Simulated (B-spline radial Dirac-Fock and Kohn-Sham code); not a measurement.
**Th⁺: non-radiative channels of the N5 vacancy**

System: the Th⁺ ion in the configuration 1s2 2s2 2p6 3s2 3p6 3d10 4s2 4p6 4d10 4f14 5s2 5p6 5d10 6s2 6p6 6d1 7s2.

Input file task.json (cfg lists n, l and occupation; rrms is the nuclear radius in fm):

```json
{"items": [{
  "Z": 90,
  "q": 1,
  "cfg": [[1, 0, 2], [2, 0, 2], [2, 1, 6], [3, 0, 2], [3, 1, 6], [3, 2, 10], [4, 0, 2], [4, 1, 6], [4, 2, 10], [4, 3, 14], [5, 0, 2], [5, 1, 6], [5, 2, 10], [6, 0, 2], [6, 1, 6], [6, 2, 1], [7, 0, 2]],
  "A": 232,
  "rrms": 5.7848,
  "do": ["binding", "quiet", "decay"],
  "holes": ["K", "L1", "L2", "L3", "M1", "M2", "M3", "M4", "M5", "N1", "N2", "N3", "N4", "N5", "N6", "N7"]
}]}
```

Command: `python xray_run.py task.json out`

Model: independent-particle radiative and Coulomb Auger rates from relativistic LDA hole-state orbitals, with Dirac-Fock energies. Program: an atomic code on a B-spline grid. Kinetic energies are configuration averages from the vacuum level; the two-hole energies are estimated from single-hole states.

```
transition  kinetic energy (eV)  width (meV)  share (%)
   N5-N7O1                 5.09          784       12.0
   N5-N6O2                59.52         55.2        0.8
   N5-N7O2                68.56          817       12.5
   N5-N6O3                107.4          106        1.6
   N5-N7O3                116.8          776       11.9
   N5-N6O5                211.9          701       10.8
   N5-N7O4                213.8          723       11.1
   N5-N7O5                221.3         1320       20.3
   N5-O1O5                260.1         92.5        1.4
   N5-N7P1                269.9          154        2.4
   N5-N7P2                291.5          136        2.1
   N5-N7P3                300.8          125        1.9
   N5-O2O5                322.6         75.7        1.2
   N5-O3O5                370.8          102        1.6
   N5-O4O5                465.3         98.7        1.5
   N5-O5O5                472.5          111        1.7
```

Coster-Kronig rates are the weakest part of this model and often come out 1.5 to 2.5 times too large. Channels within a few eV of threshold rest on estimated energies and may be closed in reality. The listed channels hold 95 % of the non-radiative rate. Summed by principal shells, of 6.51 eV in all: NNO 81.9 %, NOO 9.2 %, NNP 7.4 %, NOP 1.0 %, NNQ 0.5 %.

Values without a named source are computed, but for edge energies of neutral atoms, which are taken from tables.
